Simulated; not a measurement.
The numbers below are computed, except where a source is named.
Species: Pd18+. Configuration: [Ar] 3d10 (the NIST ground configuration).

Level of theory: scalar-relativistic Kohn-Sham, SOGGA, spin-polarised, spherical densities, point nucleus (a radial shooting solver on a logarithmic mesh with Libxc functionals).

Energy parts (eV):
| part | energy |
|---|---|
| total | -133743.787 |
| kinetic | 138838.809 |
| electron-nucleus | -309011.496 |
| Hartree | 39851.969 |
| exchange-correlation | -3423.069 |

Orbitals (lengths in bohr, moments of r in powers of bohr; r(90%) holds 90 % of the orbital's charge):
orbital  occ.  eigenvalue (eV)     <r^2>  r(90%)
1s          2        -24641.75  0.001372  0.0572
2s          2        -4003.735   0.02252   0.213
2p          6        -3641.344   0.01772   0.196
3s          2        -1090.424    0.1601   0.550
3p          6        -970.7462    0.1604   0.558
3d         10        -782.3092    0.1426   0.546
4s          0        -472.4181    0.7228    1.14
4p          0        -430.3816    0.7758    1.18
4d          0        -366.2039    0.8498    1.25
4f          0        -302.5931    0.8564    1.29

The highest occupied level is 3d at -782.31 eV. Summed over all electrons, <r^2> = 2.863 bohr^2, which gives a Langevin (diamagnetic) susceptibility term of -2.27 x 10^-6 cm^3/mol.

Cost: the calculation behind this took 0.23 s of wall time on one thread (processor not recorded).
